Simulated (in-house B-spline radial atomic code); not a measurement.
## RPA and G0W0 on HSE06: Og IV (Og3+)

Configuration [Rn] 5f14 6d10 7s2 7p3, highest spin, mean-field start HSE06. Computed with an all-electron radial atomic-structure program (B-spline basis): all electrons, scalar-relativistic (spin-free one-electron X2C), finite nucleus, each spin shell either full or empty, empty states to l = 9 with an (l + 1/2)⁻⁴ tail; G0W0 by contour deformation at full frequency.

The configuration is carried over from the isoelectronic series.

Without the two-electron picture change, the correlation of inner shells comes somewhat too large for so heavy an element.

Spin-orbit coupling, left out, splits p levels strongly here.

Command:
```bash
python run_gw.py task.json out
```
Settings (radii: box in bohr, nucleus in fm):
```
Z                        118
electrons                115
configuration            [Rn] 5f14 6d10 7s2 7p3
hamiltonian              x2c
method                   hse06
lmax                     9
rms_radius               6.13519
spin_polarised           True
box_radius               14.14
intervals                67
```

Run time, properties included: 19 s on 1 thread of Arm Neoverse V1, with other jobs on the host.

Energies (hartree):

| term | value |
| --- | --- |
| mean-field total | -54323.55312 |
| Hartree-Fock functional on these orbitals | -54305.26437 |
| direct second order | -12.776 |
| second-order exchange | 3.059 |
| SOSEX correction | 2.9188 |

What is the RPA correlation energy, and what remains with SOSEX?

RPA gives -11.359 hartree (-2.69 eV per electron); RPA + SOSEX gives -8.4406, and the second-order doubles -9.7169 hartree (no singles). SOSEX takes back 26 % of the RPA value.

Quasi-particle levels (eV):

```csv
level,occupied,mean field,Σx - vxc,Σc,QP weight,G0W0
7p up,yes,-34.09,-3.58,?,?,?
7s down,yes,-54.86,-3.32,-1.70,0.939,-59.87
6d down,yes,-65.70,-6.25,0.40,0.895,-71.55
7p down,no,-30.07,5.36,-2.40,0.949,-27.115
```

G0W0 = mean field + (Σx - vxc) + Σc, with Σc (partial-wave tail included) taken at the quasi-particle energy. Only the outer levels were computed. Levels of low weight are left out.

Where does G0W0 put 7p up?

At -38.40 eV, with Σc = -0.73 eV and a quasi-particle weight of 0.950.
